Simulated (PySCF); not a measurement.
A computed series M(NC)3

Computed with PySCF 2.14.0, PBE, def2-SVP on the ligands, density fitting, scalar-relativistic core potentials, no spin-orbit coupling, vacuum. Each member is relaxed from one template within its symmetry. Distances are means of the shortest metal–ligand contacts, charges and spins Mulliken's; removal energies are rigid, with the ligand's formal charge and no counterpoise, so too large; for an anion taken off a cation in vacuum most of it is the attraction of opposite charges, and multiply charged cations can part far more cheaply with an electron moved from ligand to metal. lcecp potentials hold a fixed number of 4f electrons in the core, out of states, spins and gaps. Ligands: NC cyanide bound by N.

| metal | basis on the metal | point group | M–NC (Å) | charge on M (e) | removal of one NC (eV) | strongest infrared band, degenerate modes summed (cm⁻¹) | unstable modes (below −25 cm⁻¹) |
| --- | --- | --- | --- | --- | --- | --- | --- |
| Dy | lcecp-1-SVP with ECP55 | D3h | 2.204 | 1.19 | 9.02 | – | 1 (soft) |
| Tl | def2-SVP with ECP60 | D3h | 2.137 | 0.83 | 8.57 | 2075 | 0 |

Problem. What does the calculation give for Yb, lcecp-1-SVP with ECP59?

Solution. point group: D3h, M–NC (Å): 2.156, charge on M (e): 1.17, removal of one NC (eV): 9.24, strongest infrared band, degenerate modes summed (cm⁻¹): 2039, unstable modes (below −25 cm⁻¹): 0 (lowest -12 cm⁻¹, within noise).
```xyz
7

Yb    0.0000    0.0000    0.0000
N     2.1563    0.0000    0.0000
C     3.3560    0.0000    0.0000
N    -1.0781    1.8674    0.0000
C    -1.6780    2.9064    0.0000
N    -1.0782   -1.8674    0.0000
C    -1.6780   -2.9064    0.0000
```

Members with unstable modes aren't minima as they stand: saddle points kept by symmetry or, where the modes are soft, flat surfaces and noise. One start shape was tried for each, so a minimum needn't be the lowest isomer.

Timing: 12 timed runs behind this (inputs of 7 atoms) took 1.7 to 97 s of wall time each (median 20 s), on 2 threads of Arm Neoverse V1 or Arm Neoverse V2. The hosts were shared with other jobs, which can slow a run.
